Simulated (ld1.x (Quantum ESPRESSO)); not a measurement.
## protactinium: excitation energies, all-electron against TM

ld1.x (Quantum ESPRESSO) 7.5 input, shortened:

```
&input
   title='Pa', zed=91., rel=2, dft='PBE', iswitch=3,
   config='[Rn] 5f2 6d1 7s1.5 7p0', rel_dist='average'
 /
 &inputp
   pseudotype=2, tm=.true., lloc=0,
   nlcc=.false.
 /
4
7P  2  1   0.00   0.00  3.20  3.20  0.0
6D  3  2   1.00   0.00  2.95  2.95  0.0
5F  4  3   2.00   0.00  1.75  1.75  0.0
7S  1  0   1.50   0.00  3.25  3.25  0.0
 &test
   configts(1)='5f2 6d1 7s1.5 7p0'
 /
```

Open shells are filled in proportion to 2j + 1 (rel_dist='average').

Energies are relative to the spin-unpolarised reference configuration 5f2 6d1 7s1.5 7p0; without spin polarisation the order of configurations can differ from experiment.

```
valence configuration  charge  ΔE all-electron (eV)  error AE − PS (meV)
      5f2 6d1 7s2 7p0       0                -2.679                 +1.6
      5f2 6d1 7s0 7p0      +2                15.742                 +151
      5f3 6d0 7s1 7p0      +1                 4.415                 -131
      5f1 6d2 7s2 7p0       0                -1.842                  -19
      5f1 6d0 7s0 7p0      +4                64.365                 -172
      5f2 6d1 7s0 7p2       0                 3.548                  +53
```

Task: What are ΔE and the potential's error for 5f2 6d1 7s1 7p0?

Result: ΔE = 3.918 eV all-electron; the error (AE − PS) is +5.3 meV.

Levels in the configuration 5f1 6d2 7s2 7p0:

```tsv
level	all-electron (eV)	pseudo (eV)
5f j=5/2	-5.434	-5.570
5f j=7/2	-4.651	-4.794
6d j=3/2	-3.456	-3.715
6d j=5/2	-2.894	-3.119
7s j=1/2	-4.512	-4.472
```

Note: ghost states, extra bound levels that the all-electron valence spectrum of the same l lacks: p1/2 at -410.4 eV, p3/2 at -40.7 eV. A true bound ghost makes a file unfit for plane-wave use.

Time and hardware: the calculation behind this took 2.6 s (wall time) on one thread (processor not recorded).
